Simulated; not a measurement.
Reactions of H8N4Si, SMILES `N[Si](N)(N)N`.

Isolated molecules relaxed with PBE0-D4/def2-TZVP; ΔE leaves out vibrations. CBS: MP2 limit from def2 TZ/QZ plus the TZ coupled-cluster correction, frozen cores. This one scheme is used for every species. Functionals use def2-TZVPP. B3LYP here is the variant with VWN-RPA as its local correlation; programs differ in this. One conformer a species, not always the lowest.

```tsv
reaction	B3LYP-D4 (kcal/mol)	ωB97X-V (kcal/mol)	HF/CBS(def2) (kcal/mol)	B2PLYP (kcal/mol)
`N[Si](N)(N)N` + H₂ → `N[SiH](N)N` + NH₃	10.2	9.6	6.9	8.9
`N[Si](N)(N)N` + `CC(O)Cl` → `N[Si](N)(N)Cl` + `CC(N)O`	-11.5	-12.7	-12.9	-11.6
`N[Si](N)(N)N` → `NN` + `N[Si]N`	99.5	102.2	102.4	100.2
`N[Si](N)(N)N` + `FCN[SiH3]` → `N[Si](N)(N)F` + `NCN[SiH3]`	-20.5	-20.6	-22.9	-21.3
```

(1) Give the CCSD(T)/CBS values in the same order. (Best estimate.)

Largest T1 diagnostic: 0.013, for `N[Si]N`.

Answers

(1) The calculation gave: 10.2, -11.6, 104.1, -21.8 kcal/mol.

Wall-clock times of runs on species here: PBE0-D4/def2-TZVP vibrational analysis (11 runs), 0.15 s to 3.6 min each. They ran on 2 to 4 threads of various AMD EPYC and Arm Neoverse processors (where recorded). Some shared hosts; development build.
